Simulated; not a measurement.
The numbers below are computed, except where a source is named.
Sg III, 104 electrons, occupied as [Rn] 5f14 6d2 7s1 7d1 (not the ground configuration). Level of theory: Dirac Kohn-Sham, PBE, spin-unpolarised, spherical densities, point nucleus; open shells fill j = l - 1/2 first (a radial shooting solver on a logarithmic mesh with Libxc functionals).

Normalised radial functions P(r) = r R(r) (large component), r in bohr:

r            6d3/2    7d3/2
0.0006636   0.0000   0.0000
0.00109     0.0001   0.0000
0.00179     0.0002   0.0001
0.002939    0.0006   0.0002
0.004865    0.0017   0.0007
0.007988    0.0053   0.0020
0.01312     0.0161   0.0061
0.02171     0.0455   0.0172
0.03566     0.1074   0.0405
0.05856     0.1804   0.0680
0.09616     0.1287   0.0484
0.1592     -0.1555  -0.0588
0.2614     -0.1902  -0.0710
0.4292      0.3021   0.1145
0.7105      0.1455   0.0472
1.167      -0.6289  -0.2360
1.916      -0.7661  -0.1586
3.146      -0.3312   0.2988
5.208      -0.0439   0.5085
8.552      -0.0010   0.1752
14.04      0.0000   0.0085

6d3/2: eigenvalue -25.603 eV, 3 radial nodes at r = 0.124, 0.323, 0.781 bohr, <r> = 1.92 bohr, 90 % of the charge inside 2.86 bohr. 7d3/2: eigenvalue -8.571 eV, 4 radial nodes at r = 0.124, 0.322, 0.770, 2.32 bohr, <r> = 5.13 bohr, 90 % of the charge inside 7.30 bohr.

The calculation behind this took 0.4 s of wall time on one thread (processor not recorded).
